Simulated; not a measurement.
Consider the ligand exchange at a P–O bond: `P[O][SbH2]` + `CNC` → `CN(C)P` + `[OH][SbH2]`.

Isolated molecules relaxed with PBE0-D4/def2-TZVP; ΔE leaves out vibrations. CCSD(T)/CBS adds triple-zeta CCSD(T) − MP2 to the extrapolated MP2 energy (def2 sets, frozen cores). Elements past krypton have def2 core potentials. For Sb outer-core shells are correlated without core-valence functions, which leaves a few kJ/mol of doubt a bond. Each species was taken in one conformer, which may not be the lowest.

```
     species  CCSD(T)/CBS(def2) energy (Eh)
`P[O][SbH2]`                     -658.51611
       `CNC`                     -135.00321
    `CN(C)P`                     -476.53702
`[OH][SbH2]`                     -316.98030
```

(1) Work out ΔE.

Largest T1 diagnostic among the species: 0.015.

## Answers

(1) ΔE = (-476.53702) + (-316.98030) − (-658.51611) − (-135.00321) = 0.00200 Eh = +5.3 kJ/mol.

The D4 term adds −3.9 kJ/mol with B3LYP and −2.1 kJ/mol with PBE0; it sums over pairs of atoms, weighted by their polarisabilities, and B3LYP, whose exchange is more repulsive, gets the larger term. Leaving LDA and LC-ωPBE aside and taking each functional with its dispersion term where it has one, the values, not all of them listed here, spread over 13.0 kJ/mol, from revPBE-D4 to BHLYP-D4. LDA lies −9.0 kJ/mol from PBE without D4. In def2-TZVPP, CCSD(T) changes the Hartree–Fock value by −14.8 kJ/mol (the triples alone add −2.1 kJ/mol) and MP2 changes it by −17.6 kJ/mol.

B3LYP here is the variant with VWN-RPA as its local correlation; programs differ in this.

Wall times of runs on species here (5 to 12 atoms): revPBE-D4/def2-TZVPP single point (4 runs), 1 to 1.7 s each; BHLYP-D4/def2-TZVPP single point (4 runs), 1.2 to 2.3 s each; PBE0-D4/def2-TZVP relaxation (4 runs), 8.5 to 32 s each; PBE0-D4/def2-TZVP vibrational analysis (4 runs), 27 s to 1.8 min each. They ran on 2 to 4 threads of various AMD EPYC and Arm Neoverse processors (where recorded). Some hosts were shared with other jobs. The program was a development build.
